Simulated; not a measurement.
Ideal-gas functions of `[CH3][Al]([OH])[Br]` at 400 K and 1 bar, from a frequency run at PBE0-D4/def2-TZVP.

Molar mass 138.93 g/mol, point group Cs (symmetry number 1), electronic degeneracy 1, moments of inertia 87.542, 272.368, 356.799 u Å². Harmonic wavenumbers (cm⁻¹, unscaled): 48, 138, 181, 202, 369, 393, 631, 654, 673, 722, 890, 1223, 1441, 1441, 3049, 3127, 3145, 3957.

Use S(trans) = R[1.5 ln M + 2.5 ln T − 1.1517]; rotational temperatures θ = 24.2544 K / I; S(rot) = R[ln(√π/σ · √(T³/θAθBθC)) + 1.5]; for each mode x = 1.438777 ν̃/T, S = R[x/(eˣ − 1) − ln(1 − e⁻ˣ)] and H = RT x/(eˣ − 1); 1 cm⁻¹ = 0.0119627 kJ/mol; R = 8.31446 J/(mol·K).

Q: By hand: the entropy, in J/(mol·K).

A: Translation 176.5. Rotation: θ = 0.2771, 0.0891, 0.068 K, giving 118.5. Vibration, mode by mode: 22.93, 14.22, 12.03, 11.15, 6.55, 6.10, 3.08, 2.89, 2.74, 2.38, 1.48, 0.56, 0.29, 0.29, 0.00, 0.00, 0.00, 0.00, in all 86.7. Electronic 0.0. Sum 381.7 J/(mol·K).

Q: By hand: H − E and G − E in kJ/mol, counted from the electronic energy.

A: Zero-point energy ½ × 22284 × 0.0119627 = 133.3; thermal vibration 17.3; translation, rotation and pV give 4 RT = 13.3. H − E = 163.9 kJ/mol, and G − E = 163.9 − 400 × 381.7/1000 = 11.2 kJ/mol.

Vibration gives 23 % of the entropy, 37.2 J/(mol·K) of it from the modes under 150 cm⁻¹: soft modes count most, and the harmonic formula is weakest for them. The sum counts one conformer and one mirror image; others add a mixing term.

Wall times of runs on this molecule (8 atoms): PBE0-D4/def2-TZVP relaxation, 42 s; PBE0-D4/def2-TZVP vibrational analysis, 80 s. They ran on 4 threads of Arm Neoverse V2. The hosts were shared with other jobs. The program was a development build.
